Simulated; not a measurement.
Results of a calculation; reference values are marked as such.
The livermorium ion Lv29+, configuration [Xe] 4f14 5d10 5f(5/2: 6, 7/2: 2) 6s1 (not the ground configuration). Code: a radial shooting solver on a logarithmic mesh with Libxc functionals. Model: Dirac Kohn-Sham, relativistic LDA (MacDonald-Vosko exchange, VWN5 correlation), spin-unpolarised, spherical densities, finite nucleus; Fermi nuclear charge, rms radius 6.12 fm (estimated from 0.836 A^(1/3) + 0.57 fm).

Radial electron density D(r) = 4 pi r^2 rho(r):

| r (bohr) | D(r) (e/bohr) |
|---|---|
| 0.00169 | 141.5 |
| 0.001936 | 155.4 |
| 0.002218 | 169.1 |
| 0.002541 | 182.2 |
| 0.002911 | 194.3 |
| 0.003336 | 204.7 |
| 0.003821 | 212.7 |
| 0.004378 | 217.9 |
| 0.005016 | 219.7 |
| 0.005747 | 218.1 |
| 0.006584 | 213.1 |
| 0.007543 | 205.5 |
| 0.008642 | 196.4 |
| 0.009901 | 187.7 |
| 0.01134 | 181.3 |
| 0.013 | 179.3 |
| 0.01489 | 183.0 |
| 0.01706 | 192.5 |
| 0.01954 | 206.3 |
| 0.02239 | 221.0 |
| 0.02565 | 232.2 |
| 0.02939 | 235.9 |
| 0.03367 | 230.3 |
| 0.03858 | 217.6 |
| 0.0442 | 204.0 |
| 0.05063 | 197.5 |
| 0.05801 | 203.3 |
| 0.06646 | 219.6 |
| 0.07614 | 236.5 |
| 0.08724 | 241.3 |
| 0.09995 | 227.0 |
| 0.1145 | 199.6 |
| 0.1312 | 175.7 |
| 0.1503 | 169.5 |
| 0.1722 | 179.9 |
| 0.1973 | 189.6 |
| 0.226 | 180.1 |
| 0.259 | 148.5 |
| 0.2967 | 110.4 |
| 0.3399 | 84.51 |
| 0.3894 | 76.36 |
| 0.4461 | 76.30 |
| 0.5111 | 71.54 |
| 0.5856 | 57.53 |
| 0.6709 | 38.57 |
| 0.7686 | 21.34 |
| 0.8806 | 9.628 |
| 1.009 | 3.460 |
| 1.156 | 0.9556 |
| 1.324 | 0.1937 |
| 1.517 | 0.02724 |
| 1.738 | 0.002500 |
| 1.991 | 0.0001396 |

D(r) has 5 maxima, at r = 0.00502, 0.0289, 0.0845, 0.200, 0.436 bohr, and minima at 0.0128, 0.0510, 0.147, 0.405 bohr, inside which lie 2.31, 10.47, 30.40, 64.40 electrons.

Time and hardware: the calculation behind this needed 0.23 s of wall time on one thread (processor not recorded).
